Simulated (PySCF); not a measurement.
C₂H₉AlO₄Si, charge -1, doublet, at a GFN2-xTB geometry (such geometries of metal compounds can be far from the true shape) (a state made from the parent by changing its charge; the spin is typed, not shown lowest). Base run: DF-HF/6-31G** (PySCF).

Input for PySCF:
```python
from pyscf import gto, scf

mol = gto.M(
    atom='''
Al    0.296136    1.340722    1.486926
C     0.990044    2.790757    0.125178
H     2.023913    2.593974   -0.194745
H     1.008218    3.788669    0.583173
H     0.407499    2.900140   -0.801948
C    -1.742887    1.795751    1.739774
H    -2.326239    1.957755    0.821188
H    -1.856552    2.715692    2.328855
H    -2.279921    1.017353    2.300599
O     0.301482   -0.160253    0.518689
Si    0.091830   -1.178094   -0.681615
O     0.893751   -2.602113   -0.510280
O     0.653665   -0.586051   -2.106040
O    -1.492111   -1.610323   -0.849439
H     0.578296   -3.138141    0.210214
H     1.058737    0.269841   -1.992354
H    -2.086565   -0.890475   -0.655571
''',
    basis='6-31g**',
    charge=-1,
    spin=1,
    verbose=4,
)

mf = scf.UHF(mol)
mf = mf.density_fit(auxbasis='def2-universal-jkfit')
mf.kernel()
mf.analyze()
```

The base run was repeated with changes; each row names its change, and settings that it needs were set with it.

| change | ΔE vs base (kcal/mol) | <S^2> | SCF cycles | outcome |
|---|---|---|---|---|
| base | 0.000 | 0.752 | 13 | converged |
| charge = 0; multiplicity = 3 | 80.3 | 2.050 | 23 | converged |
| charge = -1; multiplicity = 6 | - | - | 50 | not converged |
| charge = 0; multiplicity = 1 | ___ | 0.000 | 11 | converged |
| charge = -2; multiplicity = 1 | 135.9 | 0.000 | 11 | converged |
| charge = 1; multiplicity = 2 | 234.3 | 0.935 | 15 | converged |
| charge = -1; multiplicity = 6; reference = restricted open-shell | 309.4 | 8.750 | 45 | converged |
| charge = -1; multiplicity = 4 | - | - | 50 | not converged |
| reference = restricted open-shell | 0.337 | 0.750 | 10 | converged |

Question: Fill in the missing entries.

Answer: 
- charge = 0; multiplicity = 1, ΔE vs base (kcal/mol): 34.18

Open shells are given as the SCF converged; they aren't shown to be the lowest states, and a large step between rows can be another state.

All states are at the same geometry, so the differences are vertical. Another spin state of an ion may lie lower. Anions depend strongly on diffuse functions, and one that lies above the neutral species isn't bound at this level. A row whose <S^2> is well above S(S+1) is a mixture of spin states.
